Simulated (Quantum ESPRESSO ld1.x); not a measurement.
One sound ld1.x (Quantum ESPRESSO 7.5) input for the ytterbium ion Yb+ gives E = -14059.567 hartree in 35 iterations:

```
 &input
    zed=70.0,
    iswitch=1,
    rel=1,
    dft='PBE',
    config='[Xe] 4f14 6s1',
    verbosity='high',
    prefix='ld1',
    max_out_wfc=37,
    file_charge='ld1.rho',
 /
```

Changed or added lines, one case at a time, and what came of them:

- zval=1: refused. The program stops in ld1_readin with "reading input namelist": the namelist holds a keyword that &input does not know.
- rel=3: refused. The program stops in ld1_readin with "wrong rel": rel takes 0, 1 or 2.
- dft='HSE': silently wrong. The run ends normally but computes no exact exchange: ld1.x 7.5 accepts the name and uses a semilocal functional in its place (index line 1 4 12 4 0 0 0). The numbers are not those of the hybrid.
- config='[Xe] 4f14 6s1 7p2': not converged. The string holds 71 electrons for Z = 70, so the species has charge -1 and is not the one meant. The extra electrons are not bound, and the cycle does not converge.
- config='[Xe] 4f14 6s1 1s1': refused. The program stops in el_config with "wavefunction 1S found too many times": the bracketed core already holds 1s.
- isic=1 latt=1: refused. The program stops in ld1_readin with "isic and latter correction not allowed": the two corrections exclude each other.
- dx=0.002: refused. The program stops in do_mesh with "ndmx is too small": the mesh holds 3500 points at most, so dx, xmin and rmax must fit that.
